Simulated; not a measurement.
Ionisation ladder of chromium, from Cr to Cr21+. Each ion is in the ground configuration listed by NIST, and IE = E(next ion) - E(this ion). All-electron calculation, scalar-relativistic Kohn-Sham, PBEsol, spin-polarised, spherical densities, finite nucleus; open shells are filled with parallel spins first; Fermi nuclear charge, rms radius 3.6452 fm. Program: a radial shooting solver on a logarithmic mesh with Libxc functionals.

| species | configuration | IE, Delta-SCF (eV) | -e(HOMO) (eV) | HOMO | IE, NIST (eV) | kind | error (eV) |
|---|---|---|---|---|---|---|---|
| Cr | [Ar] 3d5 4s1 | 7.392 | 3.738 | 3d up | 6.767 | exp. | +0.626 |
| Cr+ | [Ar] 3d5 | 17.238 | 10.915 | 3d up | 16.486 | exp. | +0.752 |
| Cr2+ | [Ar] 3d4 | 32.038 | 24.136 | 3d up | 30.96 | exp. | +1.079 |
| Cr3+ | [Ar] 3d3 | 49.530 | 40.384 | 3d up | 49.16 | semi-emp. | +0.370 |
| Cr4+ | [Ar] 3d2 | 69.229 | 59.042 | 3d up | 69.46 | semi-emp. | -0.231 |
| Cr5+ | [Ar] 3d1 | 90.824 | 79.734 | 3d up | 90.635 | exp. | +0.189 |
| Cr6+ | [Ar] | 160.39 | 148.48 | 3p | 160.3 | semi-emp. | +0.1 |
| Cr7+ | [Ne] 3s2 3p5 | 184.62 | 172.45 | 3p down | 184.8 | semi-emp. | -0.1 |
| Cr8+ | [Ne] 3s2 3p4 | 209.11 | 196.88 | 3p down | 209.5 | semi-emp. | -0.4 |
| Cr9+ | [Ne] 3s2 3p3 | 242.70 | 229.28 | 3p up | 244.5 | semi-emp. | -1.8 |
| Cr10+ | [Ne] 3s2 3p2 | 269.87 | 256.25 | 3p up | 270.8 | semi-emp. | -0.9 |
| Cr11+ | [Ne] 3s2 3p1 | 297.14 | 283.57 | 3p up | 297 | semi-emp. | +0.4 |
| Cr12+ | [Ne] 3s2 | 353.84 | 341.22 | 3s | 354.7 | semi-emp. | -0.9 |
| Cr13+ | [Ne] 3s1 | 385.14 | 372.34 | 3s up | 384.16 | semi-emp. | +1.0 |
| Cr14+ | [Ne] | 1013.5 | 971.68 | 2p | 1011.6 | semi-emp. | +1.9 |
| Cr15+ | [He] 2s2 2p5 | 1098.2 | 1055.8 | 2p down | 1097 | semi-emp. | +1.0 |
| Cr16+ | [He] 2s2 2p4 | 1182.9 | 1140.8 | 2p down | 1188 | semi-emp. | -5.1 |
| Cr17+ | [He] 2s2 2p3 | 1301.8 | 1255.5 | 2p up | 1295 | semi-emp. | +7.0 |
| Cr18+ | [He] 2s2 2p2 | 1395.3 | 1348.6 | 2p up | 1395 | semi-emp. | +0.8 |
| Cr19+ | [He] 2s2 2p1 | 1488.4 | 1442.2 | 2p up | 1495 | semi-emp. | -6.7 |
| Cr20+ | [He] 2s2 | 1629.3 | 1594.2 | 2s | 1634.1 | semi-emp. | -4.8 |
| Cr21+ | [He] 2s1 | 1721.6 | 1686.1 | 2s up | 1721.2 | theory | +0.4 |

Reference values: NIST Atomic Spectra Database (exp. = measured, semi-emp. = semi-empirical, theory = theoretical value adopted there). Errors are taken from the NIST values before rounding. The ionisation energy per charge of the ion left behind rises most, in proportion, at Cr14+ ([Ne]), from 27.510 to 67.567 eV. Against the entries that are not theoretical the mean signed error is +0.8 % and the largest +9.2 %. Open shells are spherical and high-spin; term and fine-structure splittings are not resolved.

Cost: 23 timed runs behind this needed 0.04 to 0.16 s of wall time each (median 0.1 s), on one thread (processor not recorded).
